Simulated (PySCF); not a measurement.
Finite-field polarisability of C²⁺ (carbon, charge +2)

[He] 2s2, closed-shell 1S. All numbers are calculated (PySCF 2.14, the spin-free X2C one-electron Hamiltonian (Gaussian nucleus), in dyall-acv3z (15s9p4d2f, 76 functions)). Frozen: 1s2. Energy changes in a uniform field (μhartree):

```
axis  F (au)        HF       MP2      CCSD   CCSD(T)
   x  0.0067  -101.006   -95.191   -85.676   -85.676
   x  0.0134  -404.025  -380.778  -342.745  -342.745
```

Derive α along x at CCSD(T) from the two fields.

With ΔE = −αF²/2 − γF⁴/24, α = −(16 ΔE(F) − ΔE(2F))/(6F²) = 3.817 bohr³.

And the mean polarisability at each level?

HF 4.500, MP2 4.241, CCSD 3.817, CCSD(T) 3.817 bohr³.
